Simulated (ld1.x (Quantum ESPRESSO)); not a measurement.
# Which change was made? (U, TM)

ld1.x (Quantum ESPRESSO) 7.5 input, shortened:

```
&input
   title='U', zed=92., rel=2, dft='PZ', iswitch=3,
   config='[Rn] 5f4 6d0 7s2 7p0', rel_dist='average'
 /
 &inputp
   pseudotype=2, tm=.true., lloc=-1, rcloc=1.90,
   nlcc=.true., new_core_ps=.true., rcore=0.95
 /
4
7S  1  0   2.00   0.00  2.90  2.90  0.0
7P  2  1   0.00   0.00  3.25  3.25  0.0
6D  3  2   0.00   0.00  3.90  3.90  0.0
5F  4  3   4.00   0.00  1.05  1.05  0.0
 &test
   configts(1)='5f4 6d0 7s2 7p0'
 /
```

Open shells are filled in proportion to 2j + 1 (rel_dist='average').

Cutoffs, loose and tight: the cutoffs (Ry, on a coarse ladder) from which the occupation-weighted sum of valence levels, in a spherical-Bessel basis at the reference potential, stays within 10 and 1 mRy of its value at 400 Ry. They do not see the model core or the augmentation charge, which bear on the density cutoff. Test errors are all-electron minus pseudo excitation energies from the reference, over the configurations 5f3 6d1 7s2 7p0; 5f3 6d1 7s1 7p0; 5f3 6d1 7s0 7p0; 5f3 6d1 7s0 7p2; 5f3 6d1.5 7s1.5 7p0; 5f3 6d0 7s2 7p0; 5f4 6d1 7s0 7p0; variants that change the core or the reference have their own tests. The largest error is taken over the tests solved by every variant that gives reliable tests at all, those not shown here included: 5f3 6d1 7s0 7p0; 5f3 6d1 7s0 7p2; 5f4 6d1 7s0 7p0.

The base gives: outcome: generated; cutoff, loose: 160 Ry; cutoff, tight: 180 Ry; bound ghosts: s, p1/2, p3/2; largest test error (meV): -340.

**Question.** After one change the result is: outcome: failed: run_pseudo: Errors in PS-KS equation. Which change was it?
A. wave 5f (bound): rc 1.05 bohr becomes 5f (bound): rc 1.56 bohr
B. wave 5f (bound): rc 1.05 bohr becomes 5f (bound): rc 0.72 bohr
C. wave 5f (bound): rc 1.05 bohr becomes 5f (bound): rc 1.22 bohr

**Answer.** B. The others give: wave 5f (bound): rc 1.05 bohr becomes 5f (bound): rc 1.56 bohr → outcome: generated; cutoff, loose: 100 Ry; cutoff, tight: 110 Ry; bound ghosts: s, p1/2, p3/2; largest test error (meV): -340 | wave 5f (bound): rc 1.05 bohr becomes 5f (bound): rc 1.22 bohr → outcome: generated; cutoff, loose: 120 Ry; cutoff, tight: 160 Ry; bound ghosts: s, p1/2, p3/2; largest test error (meV): -343.

Timing: 4 timed runs behind this (1 unconverged or failed) lasted 1.3 to 4.7 s of wall time each, on one thread (processor not recorded).
